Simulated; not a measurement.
Values are calculated unless marked as measured or tabulated.
Correlation energies from several functionals, in hartree. Species: Am+ [Rn] 5f7 7s1; Cn [Rn] 5f14 6d10 7s2; Cr+ [Ar] 3d5. Level of theory: non-relativistic Kohn-Sham, exchange-only LDA, spin-polarised, spherical densities, point nucleus (a radial shooting solver on a logarithmic mesh with Libxc functionals). Every spin shell is full or empty, so the densities are truly spherical. Functionals are evaluated on that one density, not self-consistently.

functional      Am+       Cn       Cr+
PW92        -9.9768  -12.201   -1.9177
PZ          -9.9803  -12.219   -1.9076
Wigner      -4.9840  -6.0860   -1.1088
Chachiyo    -9.8662  -12.082   -1.8809
PBE         -5.9463  -7.4162  -0.97398
P86         -6.6677  -8.2904   -1.1022
TPSS        -5.9420  -7.4112  -0.97611
SCAN        -6.0123  -7.4754  -0.97808
r2SCAN      -6.0237  -7.4752  -0.98479

Run times: 3 timed runs behind this needed 0.16 to 0.39 s of wall time each, on one thread (processor not recorded).
